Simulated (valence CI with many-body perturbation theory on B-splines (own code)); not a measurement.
Level structure of Rf73+

Computed by relativistic CI+MBPT: three valence electrons over a frozen Dirac-Fock core [Ar] 3d10, a basis of 11 s, 11 p, 10 d, 8 f, 5 g, 2 h functions for each j, with the one-electron correlation potential Σ1 (screened to all orders), the two-electron term Σ2, the three-electron term Σ3, Breit, model QED; selected single and double excitations, second order for the rest, scaled by the run's own slope (own B-spline code, finite nucleus).

The last digits are not significant, and no measured levels were compared; by estimate large intervals hold to a few tenths of a per cent, small ones and those within an open d or f shell to about a per cent.

Levels 136 to 180 of 193, with energies above the lowest level, (4s^2 4p1/2) J=1/2. "Leading %" is the weight of the configuration and term that name the level; weights of strongly mixed levels are sums over their largest components and can fall short, so below about 35 % the name and the second component can differ from the true leading terms, or belong to a minority configuration. In the jj column 3d3/2^4 stands for four electrons in 3d with j = 3/2. Lifetimes count E1, E2, E3, M1 and M2 decay at the calculated energies, and are blank where another channel may lead or the interval is too uncertain; long ones can be off by a factor of two.

| No. | Configuration | Term | J | E (eV) | Leading % | Leading jj | Second component | Lifetime |
| --- | --- | --- | --- | --- | --- | --- | --- | --- |
| 136 | 4s 4d 4f | 4D° | 1/2 | 2381.7 | 50 | 4s 4d3/2 4f5/2 (95 %) | 39 % 4s 4d 4f 2P° | 52.9 fs |
| 137 | 4s2 5s | 2S | 1/2 | 2387.5 | 99 | 4s^2 5s (99 %) |  | 13.5 fs |
| 138 | 4s 4d 4f | 4F° | 7/2 | 2394.8 | 32 | 4s 4d3/2 4f7/2 (82 %) | 17 % 4s 4d 4f 2G° | 82.7 fs |
| 139 | 4s 4d 4f | 4G° | 9/2 | 2395.1 | 30 | 4s 4d3/2 4f7/2 (95 %) | 24 % 4s 4d 4f 4F° | 67.1 fs |
| 140 | 4p 4d2 | 4D° | 7/2 | 2395.5 | 32 | 4p1/2 4d5/2^2 (79 %) | 24 % 4p 4d2 2F° | 180 fs |
| 141 | 4p 4d2 | 2G° | 9/2 | 2396.9 | 35 | 4p1/2 4d5/2^2 (91 %) | 24 % 4p 4d2 4G° | 288 fs |
| 142 | 4p 4d2 | 2P° | 3/2 | 2399.4 | 28 | 4p1/2 4d5/2^2 (95 %) | 23 % 4p 4d2 2D° | 325 fs |
| 143 | 4s 4d 4f | 4P° | 5/2 | 2400.4 | 18 | 4s 4d3/2 4f7/2 (55 %) | 18 % 4s 4d 4f 4D° | 112 fs |
| 144 | 4p 4d2 | 2F° | 5/2 | 2400.7 | 20 | 4p1/2 4d5/2^2 (54 %) | 16 % 4s 4d 4f 4P° | 119 fs |
| 145 | 4s 4d 4f | 4H° | 11/2 | 2404.4 | 54 | 4s 4d3/2 4f7/2 (92 %) | 32 % 4s 4d 4f 2H° | 64.7 fs |
| 146 | 4s 4d 4f | 2G° | 7/2 | 2406.3 | 30 | 4s 4d3/2 4f7/2 (91 %) | 27 % 4s 4d 4f 2F° | 56.6 fs |
| 147 | 4s 4d 4f | 2H° | 9/2 | 2408.4 | 59 | 4s 4d3/2 4f7/2 (92 %) | 18 % 4s 4d 4f 4H° | 68.3 fs |
| 148 | 4s 4d 4f | 2F° | 5/2 | 2412.6 | 35 | 4s 4d3/2 4f7/2 (94 %) | 23 % 4s 4d 4f 4P° | 55.3 fs |
| 149 | 4p 4d2 | 2P° | 1/2 | 2414.0 | 69 | 4p1/2 4d5/2^2 (97 %) | 21 % 4p 4d2 4D° | 340 fs |
| 150 | 4s 4d 4f | 2P° | 3/2 | 2417.8 | 41 | 4s 4d3/2 4f7/2 (91 %) | 25 % 4s 4d 4f 2D° | 54.1 fs |
| 151 | 4s 4d 4f | 4G° | 9/2 | 2476.5 | 52 | 4s 4d5/2 4f5/2 (97 %) | 29 % 4s 4d 4f 2G° | 378 fs |
| 152 | 4s 4d 4f | 4G° | 7/2 | 2477.1 | 32 | 4s 4d5/2 4f5/2 (98 %) | 32 % 4s 4d 4f 4F° | 349 fs |
| 153 | 4s 4d 4f | 4D° | 5/2 | 2478.9 | 41 | 4s 4d5/2 4f5/2 (98 %) | 33 % 4s 4d 4f 4F° | 344 fs |
| 154 | 4s2 5p | 2P° | 1/2 | 2482.2 | 99 | 4s^2 5p1/2 (99 %) |  | 33.0 fs |
| 155 | 4s 4d 4f | 4D° | 3/2 | 2482.9 | 46 | 4s 4d5/2 4f5/2 (98 %) | 24 % 4s 4d 4f 4P° | 336 fs |
| 156 | 4s 4d 4f | 2H° | 11/2 | 2486.3 | 45 | 4s 4d5/2 4f5/2 (89 %) | 28 % 4s 4d 4f 4H° | 354 fs |
| 157 | 4s 4d 4f | 4P° | 1/2 | 2486.6 | 80 | 4s 4d5/2 4f5/2 (99 %) | 18 % 4s 4d 4f 4D° | 351 fs |
| 158 | 4s 4d 4f | 2G° | 7/2 | 2488.8 | 63 | 4s 4d5/2 4f5/2 (93 %) | 8 % 4s 4d 4f 4G° | 313 fs |
| 159 | 4s 4d 4f | 2F° | 5/2 | 2493.3 | 55 | 4s 4d5/2 4f5/2 (97 %) | 22 % 4s 4d 4f 2D° | 333 fs |
| 160 | 4s 4d 4f | 2D° | 3/2 | 2496.5 | 53 | 4s 4d5/2 4f5/2 (91 %) | 27 % 4s 4d 4f 4P° | 330 fs |
| 161 | 4s 4d 4f | 2H° | 9/2 | 2498.9 | 67 | 4s 4d5/2 4f5/2 (94 %) | 12 % 4s 4d 4f 4H° | 302 fs |
| 162 | 4s 4d 4f | 4H° | 13/2 | 2502.6 | 100 | 4s 4d5/2 4f7/2 (100 %) |  | 724 fs |
| 163 | 4s 4d 4f | 2P° | 1/2 | 2502.9 | 72 | 4s 4d5/2 4f5/2 (96 %) | 20 % 4s 4d 4f 4D° | 308 fs |
| 164 | 4s 4d 4f | 4F° | 9/2 | 2507.7 | 63 | 4s 4d5/2 4f7/2 (99 %) | 32 % 4s 4d 4f 2G° | 509 fs |
| 165 | 4p2 4d | 2D | 3/2 | 2513.4 | 30 | 4p3/2^2 4d3/2 (96 %) | 26 % 4p2 4d 4P | 29.0 fs |
| 166 | 4p 4d 4f | 4I | 9/2 | 2516.3 | 59 | 4p1/2 4d3/2 4f5/2 (100 %) | 31 % 4p 4d 4f 2H | 5.13 ps |
| 167 | 4s 4d 4f | 2F° | 7/2 | 2518.2 | 59 | 4s 4d5/2 4f7/2 (94 %) | 23 % 4s 4d 4f 2G° | 486 fs |
| 168 | 4s 4d 4f | 2H° | 11/2 | 2519.3 | 78 | 4s 4d5/2 4f7/2 (96 %) | 14 % 4s 4d 4f 4H° | 602 fs |
| 169 | 4p2 4d | 2F | 5/2 | 2519.9 | 26 | 4p3/2^2 4d3/2 (91 %) | 26 % 4p2 4d 4D | 30.5 fs |
| 170 | 4p2 4d | 4P | 1/2 | 2520.2 | 49 | 4p3/2^2 4d3/2 (97 %) | 23 % 4p2 4d 2P | 28.9 fs |
| 171 | 4s 4d 4f | 2D° | 5/2 | 2521.8 | 45 | 4s 4d5/2 4f7/2 (98 %) | 31 % 4s 4d 4f 4P° | 444 fs |
| 172 | 4p2 4d | 2F | 7/2 | 2522.8 | 39 | 4p3/2^2 4d3/2 (92 %) | 26 % 4p2 4d 2G | 29.9 fs |
| 173 | 4s 4d 4f | 4G° | 11/2 | 2526.5 | 54 | 4s 4d5/2 4f7/2 (95 %) | 42 % 4s 4d 4f 2H° | 384 fs |
| 174 | 4s 4d 4f | 2D° | 3/2 | 2527.4 | 49 | 4s 4d5/2 4f7/2 (91 %) | 37 % 4s 4d 4f 2P° | 423 fs |
| 175 | 4s 4d 4f | 2F° | 7/2 | 2529.5 | 55 | 4s 4d5/2 4f7/2 (98 %) | 36 % 4s 4d 4f 4D° | 393 fs |
| 176 | 4p 4d 4f | 4G | 5/2 | 2531.5 | 40 | 4p1/2 4d3/2 4f5/2 (93 %) | 32 % 4p 4d 4f 2F | 184 fs |
| 177 | 4p 4d 4f | 4H | 7/2 | 2536.4 | 46 | 4p1/2 4d3/2 4f5/2 (94 %) | 32 % 4p 4d 4f 2G | 275 fs |
| 178 | 4p2 4d | 2D | 3/2 | 2536.4 | 62 | 4p3/2^2 4d3/2 (86 %) | 10 % 4p2 4d 4F | 32.8 fs |
| 179 | 4s 4d 4f | 2D° | 5/2 | 2538.4 | 49 | 4s 4d5/2 4f7/2 (96 %) | 38 % 4s 4d 4f 2F° | 369 fs |
| 180 | 4p 4d 4f | 2D | 3/2 | 2540.4 | 31 | 4p1/2 4d3/2 4f5/2 (83 %) | 23 % 4p 4d 4f 4F | 131 fs |

Where two levels of one J and parity lie close, their mixing, g and order are uncertain.

The calculation behind this took 97 s of wall time on one thread of Arm Neoverse V2. The host was shared with other jobs, which can slow a run.
